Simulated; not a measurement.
As IV, 30 electrons, occupied as [Ne] 3s2 3p5 3d10 4s2 4p1 (not the ground configuration).

Calculated with a radial shooting solver on a logarithmic mesh with Libxc functionals: Dirac Kohn-Sham, LDA (Slater exchange, VWN5 correlation), spin-unpolarised, spherical densities, finite nucleus; open shells fill j = l - 1/2 first; Fermi nuclear charge, rms radius 4.0968 fm.

Energy parts (Ry):
| part | energy |
|---|---|
| total | -4501.54710 |
| kinetic | 4601.91189 |
| electron-nucleus | -10772.78558 |
| Hartree | 1827.05845 |
| exchange-correlation | -157.73186 |

Orbitals (lengths in bohr, moments of r in powers of bohr; r(90%) holds 90 % of the orbital's charge):
orbital	occ.	eigenvalue (Ry)	r(90%)	<r^4>
1s1/2	2	-863.6080	0.0814	0.00002008
2s1/2	2	-112.8032	0.314	0.004085
2p1/2	2	-101.3260	0.286	0.002838
2p3/2	4	-98.63916	0.291	0.003042
3s1/2	2	-17.43368	0.886	0.2636
3p1/2	2	-13.55243	0.923	0.3094
3p3/2	3	-13.17287	0.938	0.3304
3d3/2	4	-6.47238	1.07	0.5821
3d5/2	6	-6.41502	1.07	0.5961
4s1/2	2	-3.56887	2.44	15.04
4p1/2	1	-2.68688	2.79	25.46
4p3/2	0	-2.64587	2.82	26.74

The highest occupied level is 4p1/2 at -36.557 eV. The electron density at the nucleus is 3.542e+04 e/bohr^3. Summed over all electrons, <r^2> = 18.91 bohr^2, which gives a Langevin (diamagnetic) susceptibility term of -15 x 10^-6 cm^3/mol. The density falls to 0.001 e/bohr^3 at r = 3.30 bohr.

Run time: the calculation behind this took 0.13 s of wall time on one thread of Arm Neoverse N1. The host was shared with other jobs, which can slow a run.
